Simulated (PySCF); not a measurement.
MP2, SCS-MP2 and SOS-MP2 from spin components

System: hexafluoroethane (C₂F₆), singlet, geometry from GFN2-xTB. Level: MP2/STO-3G (PySCF). Sums are taken with unrounded values, so a last digit can differ.

The PySCF input:
```python
from pyscf import gto, scf, mp

mol = gto.Mole()
mol.atom = '''
    F     1.40411511   -0.28283952   -1.02131229
    C     0.76712540   -0.06168844    0.12248110
    F     1.24344065    1.05549696    0.65908857
    F     1.02641252   -1.06809983    0.94881838
    C    -0.76712540    0.06168844   -0.12248110
    F    -1.02641252    1.06809983   -0.94881838
    F    -1.24344065   -1.05549696   -0.65908857
    F    -1.40411511    0.28283952    1.02131229
'''
mol.basis = 'sto-3g'
mol.verbose = 4
mol.build()

mf = scf.RHF(mol)
mf.kernel()

pt = mp.MP2(mf)
pt.kernel()
print('E(MP2) = %.10f' % pt.e_tot)
```

It gave an SCF energy of -663.042357 Eh, a same-spin correlation energy of -0.032496 Eh and an opposite-spin one of -0.154294 Eh.

Task: Work out the MP2, SCS-MP2 (6/5 and 1/3) and SOS-MP2 (1.3 and 0) correlation and total energies.

Result: MP2: -0.154294 + (-0.032496) = -0.186790 Eh, total -663.229147 Eh, as the program printed. SCS-MP2: 1.2 × (-0.154294) + (-0.032496)/3 = -0.195985 Eh, total -663.238342 Eh. SOS-MP2: 1.3 × (-0.154294) = -0.200582 Eh, total -663.242939 Eh. Opposite spins carry 83 % of the MP2 correlation; same-spin pairs are already kept apart by exchange.
